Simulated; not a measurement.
Reaction (cleavage of the Ge–Si bond): `[BH2][GeH2][SiH2]C` + HBr → `[BH2][GeH2][Br]` + `C[SiH3]`

Gas-phase electronic energies from the program, PBE0-D4/def2-TZVP geometries. CCSD(T)/CBS is the MP2 limit (def2-TZVPP, def2-QZVPP) plus CCSD(T) − MP2 in def2-TZVPP, frozen cores. This one scheme is used for every species. DFT in def2-TZVPP. HSE06 is defined as in plane-wave codes. For Br, Ge outer-core shells are correlated without core-valence functions, which leaves a few kJ/mol of doubt a bond. Scalar relativity is left out up to krypton. One conformer a species, not always the lowest.

| level | ΔE (kJ/mol) | difference from CCSD(T)/CBS |
| --- | --- | --- |
| r2SCAN-D4 | -56.4 | 1.4 |
| B97M-V | -59.9 | -2.1 |
| PBE0-D4 | -54.2 | 3.6 |
| r2SCAN0-D4 | -60.5 | -2.7 |
| HSE06-D4 | -54.4 | 3.4 |
| BHLYP-D4 | -71.3 | -13.5 |
| ωB97M-V | -64.2 | -6.4 |
| B2PLYP | -66.7 | -8.9 |
| r2SCAN | -57.8 | 0.0 |
| r2SCANh | -59.6 | -1.8 |
| MP2/def2-SVP | -62.5 | -4.7 |
| CCSD(T)/def2-SVP | -57.6 | 0.2 |
| SCS-MP2/def2-TZVPP | -69.1 | -11.3 |
| CCSD(T)/def2-TZVPP | -58.9 | -1.1 |
| MP2/def2-QZVPP | -62.6 | -4.8 |
| SCS-MP2/def2-QZVPP | -68.8 | -11.0 |
| CCSD(T)/CBS | -57.8 | 0 |

Largest T1 diagnostic among the species: 0.012.

From r2SCAN to r2SCAN0 (25 % exact exchange), in def2-TZVPP and without D4, ΔE moves by −4.3 kJ/mol. The D4 term adds +5.5 kJ/mol with B3LYP and +3.5 kJ/mol with PBE0; it sums over pairs of atoms, weighted by their polarisabilities, and B3LYP, whose exchange is more repulsive, gets the larger term.

CCSD(T)/CBS has its own doubt, a few kJ/mol and more with outer-core shells, so smaller differences from it don't rank the levels.

B3LYP here is the variant with VWN-RPA as its local correlation; programs differ in this.

Wall-clock times of runs on species here (2 to 13 atoms): BHLYP-D4/def2-TZVPP single point (4 runs), 0.4 to 4.1 s each on 2 to 4 threads; CCSD(T)/def2-SVP single point (4 runs), 0.35 to 7.5 s each on 2 to 4 threads; CCSD(T)/def2-QZVPP single point, 6.5 s on 2 threads; PBE0-D4/def2-TZVP vibrational analysis (4 runs), 3.5 s to 2.2 min each on 2 to 4 threads. They ran on various AMD EPYC, Arm Neoverse and Intel Xeon processors. The hosts were shared, and the program was a development build.
